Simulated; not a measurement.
Ge(vinyl)F3 (C₂H₃F₃Ge). The state is a singlet with charge 0. Geometry PBE0-D4/def2-SVP, basis def2-TZVP.

```tsv
atom	x (Å)	y (Å)	z (Å)
Ge1	-0.5767	-0.7724	0.7807
C2	0.5338	-0.1291	-0.6250
C3	0.6032	1.1839	-0.8595
H4	1.1006	-0.8503	-1.2221
H5	0.0381	1.9075	-0.2638
H6	1.2317	1.5858	-1.6609
F7	-1.3276	0.5489	1.5861
F8	0.2473	-1.6680	1.9923
F9	-1.8503	-1.8062	0.2722
```

```tsv
run	HOMO (eV)	LUMO (eV)
A	-8.87	-1.95
B	-8.32	-2.36
C	-8.07	-2.55
D	-9.27	-1.56
E	-9.45	-1.47
```

HSE06 is defined as in plane-wave codes, on full-range PBE exchange.

**Question.** The runs used HSE06, PBE, PBE0, r2SCAN, r2SCAN0. Estimate which is which.

**Answer.** A HSE06 (range-separated); B r2SCAN (0 % exact exchange); C PBE (0 % exact exchange); D PBE0 (25 % exact exchange); E r2SCAN0 (25 % exact exchange). Exact exchange lowers occupied and raises empty levels; among semilocal functionals meta-GGAs tend to open the gap a little, and such runs are hard to tell apart. The gap grows from 5.52 eV (PBE) to 7.98 eV (r2SCAN0).

Cost: 5 timed runs behind this (inputs of 9 atoms) took 2.7 to 4.7 s of wall time each (median 3.6 s), on 4 threads of Intel Xeon Platinum 8259CL. Among them: PBE0-D4/def2-TZVP single point, 3.5 s. The hosts were shared, so the times are rough. The program was a development build.
